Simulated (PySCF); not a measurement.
# Spectroscopy problems

[PySCF 2.14: shieldings: GIAO PBE0/pcSseg-1; structure optimised with GFN2-xTB; relativity neglected; rapidly exchanging positions averaged; in vacuum; single conformer]

Chemical shifts δ = σref − σ; TMS for ¹H (σ = 31.72 ppm) and ¹³C (σ = 186.93 ppm), all at this level. Splittings of carbon signals by F and P are missing where no couplings were computed. Where no couplings were computed, multiplicities follow the n + 1 count of equivalent neighbours, and m marks all less simple cases (inequivalent or close neighbours, rings, F or P nearby). Shifts are as computed. Against solution values, carbons near 30 ppm lie about +3 ppm off and those near 130 ppm about +5 ppm. Of 1211 compounds with measured shifts, 218 miss one by over three times the rms of a fit or turn the order of signals round; such compounds aren't used in these exercises.

(1) C₆H₉NOSi. ¹H NMR (400 MHz, computed): δ 7.09 (m, 1H), 6.42 (m, 1H), 6.21 (d, 1H), 6.00 (m, 1H), 5.56 (m, 1H), 5.25 (d, 2H), 5.00 (d, 2H). ¹³C{¹H} NMR (computed): δ 170.3 (CH), 144.3 (CH), 127.3 (CH2), 127.1 (C), 120.7 (CH), 70.2 (CH2). What is it?

(2) C₄H₁₀OSi. ¹H NMR (300 MHz, computed): δ 3.98 (t, 3H), 2.44 (q, 2H), 2.24 (q, 2H), 1.06 (t, 3H). ¹³C{¹H} NMR (computed): δ 213.6 (C), 39.0 (CH2), 31.1 (CH2), 10.0 (CH3). Give a structure.

(3) C₅H₁₂NP. ¹H NMR (400 MHz, computed): δ 6.94 (m, 1H), 3.25 (m, 2H), 2.96 (m, 3H), 2.15 (m, 3H), 1.04 (t, 3H). ¹³C{¹H} NMR (computed): δ 150.5, 54.9, 39.9, 18.3, 17.5. Give a structure.

## Answers

(1) SMILES C(/C=C\[SiH2]OCC=C)#N. The formula gives 4 degrees of unsaturation (no ring in the answer). 6 carbon signals for 6 carbons: no two carbons are equivalent. Carbon types of the structure: 1 × C, 3 × CH, 2 × CH2, leaving 2 H on heteroatoms. δC 170.3, 144.3, 120.7: alkene CH. δC 127.3: terminal =CH2 carbon; an sp2 carbon of a C=C bond. δC 127.1: nitrile carbon; C≡N carbons fall here, among the sp2 signals but without a proton. δC 70.2: allylic sp3 CH2 bonded to O; the inductive effect lowers its shielding.

The data come from this structure; uniqueness wasn't tested.

(2) SMILES CCC(=O)C[SiH3]. The formula gives 1 degree of unsaturation (no ring in the answer). 4 carbon signals for 4 carbons: no two carbons are equivalent. Carbon types of the structure: 1 × C, 2 × CH2, 1 × CH3, leaving 3 H on heteroatoms. δC 213.6: ketone carbonyl carbon; the double bond to the heteroatom, with no lone-pair donor beside it, deshields it most. δC 31.1: sp3 CH2 bonded to Si, α to a carbonyl; the adjacent C=O deshields it moderately. δH 2.44: hydrogen on an sp3 CH2 α to a carbonyl; α to C=O. δH 2.24: hydrogen on an sp3 CH2 bonded to Si, α to a carbonyl; α to C=O.

This is the structure that produced the data.

(3) SMILES C(/C)=P\N(C)CC. 5 carbon signals for 5 carbons: no two carbons are equivalent. Carbon types of the structure: 1 × CH, 1 × CH2, 3 × CH3, which accounts for all hydrogens. δC 150.5: carbon double-bonded to a heavier main-group atom. δC 54.9: sp3 CH2 bonded to N; the inductive effect lowers its shielding. δC 39.9: methyl carbon bonded to N; deshielded by the electronegative neighbour. δC 18.3, 17.5: methyl carbon; aliphatic region, no heteroatom directly attached.

The shifts were computed for this structure.

Run times: 3 timed runs behind this (PBE0/pcSseg-1 NMR shielding; inputs of 16 to 19 atoms) needed 16 s to 1.7 min of wall time each, on one thread of Intel Xeon 6975P-C (where recorded). Some hosts were shared with other jobs, which can slow a run.
